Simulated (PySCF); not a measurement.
1,3-dioxetane-2-carbaldehyde (C3H4O3), SMILES O=CC1OCO1. The structure is a stationary point at PBE-D3(BJ)/def2-SVP. One conformer was computed; it need not be the lowest.

Computed equilibrium geometry at PBE-D3(BJ)/def2-SVP (PySCF confirms it by a frequency run) as bond lengths and angles, and its point group (one conformer of several):
point group Cs.
Atoms: O1 C2 C3 O4 C5 O6 H7 H8 H9 H10. Bonds (Å): O1–C2 1.210, C2–C3 1.535, C2–H7 1.133, C3–O4 1.429, C3–O6 1.429, C3–H8 1.118, O4–C5 1.430, C5–O6 1.430, C5–H9 1.118, C5–H10 1.118. Angles (°): O1–C2–C3 123.8, O1–C2–H7 123.3, C3–C2–H7 112.9, C2–C3–O4 111.5, C2–C3–O6 111.5, C2–C3–H8 110.3, O4–C3–O6 93.3, O4–C3–H8 114.6, O6–C3–H8 114.6, C3–O4–C5 86.7, O4–C5–O6 93.2, O4–C5–H9 113.1, O4–C5–H10 113.3, O6–C5–H9 113.1, O6–C5–H10 113.3, H9–C5–H10 110.0, C3–O6–C5 86.7.
